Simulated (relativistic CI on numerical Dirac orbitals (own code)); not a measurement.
# Sg LIV: computed level list

Computed by Dirac-Coulomb-Breit CI, KLI orbitals optimised for each configuration, model QED (radiative potential, 1s self-energy scaled to tabulated hydrogen-like ionisation energies), unscaled Slater integrals (own radial code, finite nucleus).

Configuration list (outside the closed core [Ar] 3d10 4p6 4d10): 4s2 4f7, 4s2 4f6 5s, 4s2 4f5 5s2, 4s 4f8, 4f9, 4f7 5s2. Levels of other configurations are missing.

The lowest level is 4s2 4f7 4D°_7/2, with 21 % of that term; Hund's rules for 4s2 4f7 give 8S° with J = 7/2, of which the calculation keeps J, while another term leads.

```csv
No.,Configuration,Term,J,E (eV),%,Landé g,jj configuration (%)
1,4s2 4f7,4D°,7/2,0.0000,21,1.263,4f7/2 (92)
2,4s2 4f7,6P°,7/2,22.0031,24,1.292,4f5/2^5 4f7/2^2 (84)
3,4s2 4f7,4H°,9/2,29.4833,23,1.132,4f5/2^5 4f7/2^2 (98)
4,4s2 4f7,4F°,5/2,29.6301,20,1.196,4f5/2^5 4f7/2^2 (96)
5,4s2 4f7,4K°,17/2,31.1300,29,1.079,4f5/2^5 4f7/2^2 (97)
6,4s2 4f7,2H°,11/2,34.1474,20,1.078,4f5/2^5 4f7/2^2 (95)
7,4s2 4f7,4D°,7/2,34.2826,16,1.164,4f5/2^5 4f7/2^2 (89)
8,4s2 4f7,2I°,13/2,34.9976,23,1.065,4f5/2^5 4f7/2^2 (95)
9,4s2 4f7,4S°,3/2,36.4271,20,1.661,4f5/2^5 4f7/2^2 (86)
10,4s2 4f7,2G°,9/2,36.9078,18,1.112,4f5/2^5 4f7/2^2 (95)
11,4s2 4f7,4I°,15/2,38.1841,21,1.096,4f5/2^5 4f7/2^2 (92)
12,4s2 4f7,4H°,11/2,41.0889,20,1.132,4f5/2^5 4f7/2^2 (92)
13,4s2 4f7,4D°,5/2,41.7778,20,1.087,4f5/2^5 4f7/2^2 (88)
14,4s2 4f7,4H°,13/2,43.3159,20,1.106,4f5/2^5 4f7/2^2 (93)
15,4s2 4f7,4F°,7/2,44.6138,20,1.043,4f5/2^5 4f7/2^2 (88)
16,4s2 4f7,4D°,3/2,46.2856,30,0.880,4f5/2^5 4f7/2^2 (83)
17,4s2 4f7,4D°,1/2,49.0241,59,0.258,4f5/2^5 4f7/2^2 (84)
18,4s2 4f7,2G°,9/2,49.2727,22,1.024,4f5/2^5 4f7/2^2 (87)
19,4s2 4f7,8S°,7/2,49.3468,29,1.277,4f5/2^4 4f7/2^3 (74)
20,4s2 4f7,6D°,9/2,55.1336,26,1.180,4f5/2^4 4f7/2^3 (96)
21,4s2 4f7,6I°,17/2,56.3957,33,1.068,4f5/2^4 4f7/2^3 (95)
22,4s2 4f7,2F°,5/2,56.5298,29,0.868,4f5/2^5 4f7/2^2 (61)
23,4s2 4f7,6P°,5/2,57.7145,32,1.241,4f5/2^4 4f7/2^3 (81)
24,4s2 4f7,6I°,11/2,57.8686,36,1.109,4f5/2^4 4f7/2^3 (93)
25,4s2 4f7,6D°,7/2,59.1825,26,1.091,4f5/2^4 4f7/2^3 (89)
26,4s2 4f7,6I°,15/2,59.2242,33,1.104,4f5/2^4 4f7/2^3 (89)
27,4s2 4f7,6I°,13/2,59.5432,38,1.095,4f5/2^4 4f7/2^3 (90)
28,4s2 4f7,2O°,23/2,60.6773,44,1.044,4f5/2^4 4f7/2^3 (99)
29,4s2 4f7,4N°,19/2,60.9326,31,1.045,4f5/2^4 4f7/2^3 (99)
30,4s2 4f7,6D°,3/2,61.2027,17,1.213,4f5/2^4 4f7/2^3 (95)
31,4s2 4f7,6D°,1/2,62.6632,48,2.052,4f5/2^4 4f7/2^3 (89)
32,4s2 4f7,4H°,13/2,62.8453,30,1.077,4f5/2^4 4f7/2^3 (98)
33,4s2 4f7,4K°,11/2,63.3736,23,1.080,4f5/2^4 4f7/2^3 (96)
34,4s2 4f7,4G°,9/2,63.3935,23,1.083,4f5/2^4 4f7/2^3 (95)
35,4s2 4f7,6G°,7/2,63.5935,29,1.112,4f5/2^4 4f7/2^3 (97)
36,4s2 4f7,4N°,21/2,63.8874,28,1.044,4f5/2^4 4f7/2^3 (97)
37,4s2 4f7,6P°,3/2,64.6713,31,1.528,4f5/2^4 4f7/2^3 (76)
38,4s2 4f7,4L°,15/2,65.0015,29,1.031,4f5/2^4 4f7/2^3 (95)
39,4s2 4f7,4H°,11/2,65.3413,34,1.070,4f5/2^4 4f7/2^3 (98)
40,4s2 4f7,2F°,5/2,65.6133,21,1.053,4f5/2^4 4f7/2^3 (87)
41,4s2 4f7,6G°,9/2,66.5792,18,1.080,4f5/2^4 4f7/2^3 (94)
42,4s2 4f7,6G°,11/2,67.1631,22,1.069,4f5/2^4 4f7/2^3 (94)
43,4s2 4f7,4K°,15/2,67.4085,26,1.057,4f5/2^4 4f7/2^3 (98)
44,4s2 4f7,4G°,7/2,67.4185,35,0.982,4f5/2^4 4f7/2^3 (94)
45,4s2 4f7,2I°,13/2,67.7921,16,1.083,4f5/2^4 4f7/2^3 (94)
46,4s2 4f7,4D°,5/2,67.8116,19,1.033,4f5/2^4 4f7/2^3 (92)
47,4s2 4f7,4I°,15/2,67.8876,27,1.114,4f5/2^4 4f7/2^3 (97)
48,4s2 4f7,2H°,9/2,68.3217,35,0.966,4f5/2^4 4f7/2^3 (96)
49,4s2 4f7,2M°,19/2,68.6217,32,1.050,4f5/2^4 4f7/2^3 (98)
50,4s2 4f7,2L°,17/2,68.6471,34,1.018,4f5/2^4 4f7/2^3 (96)
51,4s2 4f7,2I°,13/2,69.4323,43,1.045,4f5/2^4 4f7/2^3 (97)
52,4s2 4f7,4L°,17/2,69.6136,36,1.077,4f5/2^4 4f7/2^3 (99)
53,4s2 4f7,4H°,9/2,70.3141,28,1.062,4f5/2^4 4f7/2^3 (95)
54,4s2 4f7,4D°,3/2,70.3199,28,0.804,4f5/2^4 4f7/2^3 (86)
55,4s2 4f7,4H°,11/2,70.5319,27,1.056,4f5/2^4 4f7/2^3 (93)
56,4s2 4f7,2I°,13/2,70.5980,20,1.052,4f5/2^4 4f7/2^3 (93)
57,4s2 4f7,4F°,7/2,71.1498,23,1.100,4f5/2^4 4f7/2^3 (91)
58,4s2 4f7,4G°,5/2,71.7672,41,0.759,4f5/2^4 4f7/2^3 (89)
59,4s2 4f7,4D°,1/2,71.9110,54,0.560,4f5/2^4 4f7/2^3 (88)
60,4s2 4f7,4D°,3/2,72.1290,29,1.026,4f5/2^4 4f7/2^3 (81)
61,4s2 4f7,4H°,7/2,72.4943,25,1.000,4f5/2^4 4f7/2^3 (92)
62,4s2 4f7,2I°,11/2,73.7005,24,1.025,4f5/2^4 4f7/2^3 (92)
63,4s2 4f7,2I°,13/2,73.9473,20,1.020,4f5/2^4 4f7/2^3 (94)
64,4s2 4f7,4D°,5/2,74.0885,41,1.277,4f5/2^4 4f7/2^3 (94)
65,4s2 4f7,4K°,15/2,74.3565,29,1.043,4f5/2^4 4f7/2^3 (97)
66,4s2 4f7,2G°,7/2,74.4719,34,0.977,4f5/2^4 4f7/2^3 (90)
67,4s2 4f7,2L°,17/2,75.4827,29,1.037,4f5/2^4 4f7/2^3 (94)
68,4s2 4f7,4G°,9/2,75.6435,31,1.141,4f5/2^4 4f7/2^3 (92)
69,4s2 4f7,2M°,19/2,76.4365,40,1.061,4f5/2^4 4f7/2^3 (91)
70,4s2 4f7,4G°,11/2,77.6889,29,1.082,4f5/2^4 4f7/2^3 (93)
```

Energies count from the lowest computed level; ° marks odd parity. Filled j subshells are mostly left out of the jj labels.

The mean weight of the leading LS term, summed over parents, in these 70 levels is 28 %, and that of the leading jj configuration (from the same eigenvectors) 92 %, so jj coupling describes them better and the LS labels are nominal.

At this charge energies of transitions that change n are usually good to better than 1 %, and those within a shell (Δn = 0) to a few per cent.

LS names give the leading component of a level, which can be under half, so a name can repeat, a term be missing and a line seem to break the LS rules.

Run time: the calculation behind this took 0.95 s of wall time on one thread (processor not recorded).
